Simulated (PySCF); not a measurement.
Computed, not measured: core-valence-separated Tamm–Dancoff BHandHLYP/aug-pcX-1 (pcseg-1 on H, def2-SVPD on Si, def2-SVPD on Ge) in PySCF, non-relativistic, gas phase, PBE0-D3(BJ)/def2-SVP geometry. Absolute energies from this functional tend to lie a few eV below measured edges; no shift was applied.

Main lines of an unknown, eV (oscillator strength): C K: 282.5 (0.058), 282.6 (0.056), 282.6 (0.059), 282.7 (0.062), 282.7 (0.087). Listed: the first five lines at most of each edge with a tenth or more of its strongest line's intensity; roots within 0.03 eV on the same or equivalent atoms are summed. Only the lowest roots were sought, and the top ones are left out.

Question: Which candidate gives them?
A. `C#C/C=[CH]\[GeH2][CH2][SiH3]`
B. `C#C[C@H]([GeH3])[SiH2]C=C`
C. `C=[C](C)[GeH2][C]#C[SiH3]`
D. `C#C[Si@@H](C=C)[CH2][GeH3]`

Answer: C. 

- `C=[C](C)[GeH2][C]#C[SiH3]`: C K: 282.5 (0.058), 282.6 (0.056), 282.6 (0.059), 282.7 (0.062), 282.7 (0.087). First C line listed at 282.5 eV, hole on the terminal =CH2 carbon (1s→π*).
- `C#C[C@H]([GeH3])[SiH2]C=C`: C K: 282.1 (0.053), 282.2 (0.065), 283.5 (0.059), 283.7 (0.059), 283.9 (0.054). First C line listed at 282.1 eV, hole on the alkene CH carbon (1s→π*).
- `C#C[Si@@H](C=C)[CH2][GeH3]`: C K: 282.1 (0.054), 282.3 (0.064), 282.8 (0.107), 283.1 (0.053), 283.2 (0.053). First C line listed at 282.1 eV, hole on the alkene CH carbon (1s→π*).
- `C#C/C=[CH]\[GeH2][CH2][SiH3]`: C K: 281.9 (0.057), 282.8 (0.049), 283.0 (0.057), 283.3 (0.034), 283.6 (0.093). First C line listed at 281.9 eV, hole on the alkene CH carbon (1s→π*).

One conformer each; other structures than these candidates weren't tested.

Conformer computed: `[CH2:1]=[C:2]([CH3:3])[GeH2:4][C:5]#[C:6][SiH3:7]`: C1–C2–Ge4–C5 125°.

Run times: 4 timed runs behind this (inputs of 17 atoms) needed 35 to 67 s of wall time each, on one thread of Arm Neoverse N1 or Arm Neoverse V1. The hosts were shared, so the times are rough.
